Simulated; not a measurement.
Program: an electronic-structure code.

Input file:

```yaml
crystal:
  periodic: [false, false, false]
  atoms:
    - { symbol: Sn, position_ang: [-0.485836, 1.119444, -0.741509] }
    - { symbol: F, position_ang: [0.56282, -0.321362, -1.602402] }
    - { symbol: H, position_ang: [-0.804579, 2.178173, -2.067747] }
    - { symbol: H, position_ang: [-1.919227, 0.392677, -0.120102] }
    - { symbol: H, position_ang: [0.535383, 1.838878, 0.445362] }
    - { symbol: H, position_ang: [0.805449, -1.39483, 0.102348] }
    - { symbol: "N", position_ang: [0.648947, -1.540062, 1.1114] }
    - { symbol: H, position_ang: [-0.366169, -1.55257, 1.26815] }
    - { symbol: H, position_ang: [1.023212, -0.720347, 1.604498] }
basis:
  gaussian: { orbitals: def2-SVP }
hamiltonian:
  xc: pbe
  dispersion: d4
neb:
  order_check: false
  images: 9
  f_tol: 0.03
  max_iterations: 8
  initial_path: linear
  final_atoms:
    - { symbol: Sn, position_ang: [-0.58470422, 0.90558442, -0.12660518] }
    - { symbol: F, position_ang: [1.7387124, -0.49406433, -1.28204839] }
    - { symbol: H, position_ang: [-1.07410981, 0.63950984, -1.74896892] }
    - { symbol: H, position_ang: [-1.96147889, 1.35201117, 0.84152475] }
    - { symbol: H, position_ang: [0.68518967, 2.03437741, 0.10931264] }
    - { symbol: H, position_ang: [1.25221639, -0.89895318, -0.51742144] }
    - { symbol: "N", position_ang: [0.13130625, -0.95721575, 0.59524834] }
    - { symbol: H, position_ang: [-0.59419863, -1.68559719, 0.5438459] }
```

Launched with:

```bash
$ dft run input.yaml --threads 2 --pin off --max-ram 3072MiB --backend cpu --events-out ev --progress --plain --runs-dir out
```

Problem. Does this input run?

Solution. The program refused the input.

```
Error: invalid value for `neb.final_atoms`: lists 8 atoms but crystal.atoms has 9 — the final endpoint must contain the same atoms in the same order
```

The PBE-D4/def2-SVP path search behind this (9 atoms in its input) lasted 0.02 s of wall time on 2 threads of Arm Neoverse V1. The host was shared, so the time is rough. The program was a development build.
